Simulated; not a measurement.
System: 3-methoxyprop-1-en-2-ylsilane, C4H10OSi (charge 0, singlet). SMILES: C=C([SiH3])COC

Atoms: C1, C2, Si3, C4, O5, C6, H7, H8, H9, H10, H11, H12, H13, H14, H15, H16. Bonds: C1-C2, C1-H7, C1-H8, C2-Si3, C2-C4, Si3-H9, Si3-H10, Si3-H11, C4-O5, C4-H12, C4-H13, O5-C6, C6-H14, C6-H15, C6-H16.

Optimised bond lengths (Å) and angles (degrees) at several levels: HF/def2-TZVP with the program; SVWN5/def2-TZVP with the program; PBE/def2-TZVP with the program; r2SCAN/def2-TZVP with the program; B3LYP-D3(BJ)/def2-TZVP with the program; PBE0/def2-TZVP with the program; wB97X-V/def2-TZVP with the program.

```tsv
coordinate	HF/def2-TZVP	SVWN5/def2-TZVP	PBE/def2-TZVP	r2SCAN/def2-TZVP	B3LYP-D3(BJ)/def2-TZVP	PBE0/def2-TZVP	wB97X-V/def2-TZVP
C1-C2	1.321	1.333	1.343	1.336	1.333	1.332	1.332
C1-H7	1.074	?	1.092	1.085	1.083	1.085	1.086
C2-Si3	1.876	?	1.879	1.868	1.870	1.868	1.871
C2-C4	1.507	?	1.504	1.499	1.502	1.497	1.506
Si3-H9	1.474	1.494	1.494	1.483	1.480	1.485	1.483
Si3-H10	1.479	1.499	1.499	1.489	1.485	1.490	1.487
C4-O5	1.387	?	1.415	1.408	1.408	1.398	1.406
C4-H12	1.092	?	1.113	1.106	1.102	1.104	1.104
C2-C1-H7	121.9	?	121.3	121.3	121.4	121.3	121.4
C2-C1-H8	121.5	121.4	121.4	121.3	121.5	121.4	121.3
H7-C1-H8	116.7	?	117.3	117.4	117.1	117.3	117.3
C1-C2-Si3	119.9	?	120.1	120.5	120.5	119.9	120.2
C1-C2-C4	122.1	?	122.2	121.9	122.0	122.0	121.8
```

**Question.** Complete the blanks.

**Answer.** 
- C1-H7, SVWN5/def2-TZVP: 1.096
- C2-Si3, SVWN5/def2-TZVP: 1.854
- C2-C4, SVWN5/def2-TZVP: 1.482
- C4-O5, SVWN5/def2-TZVP: 1.390
- C4-H12, SVWN5/def2-TZVP: 1.118
- C2-C1-H7, SVWN5/def2-TZVP: 120.5
- H7-C1-H8, SVWN5/def2-TZVP: 118.1
- C1-C2-Si3, SVWN5/def2-TZVP: 120.3
- C1-C2-C4, SVWN5/def2-TZVP: 121.4
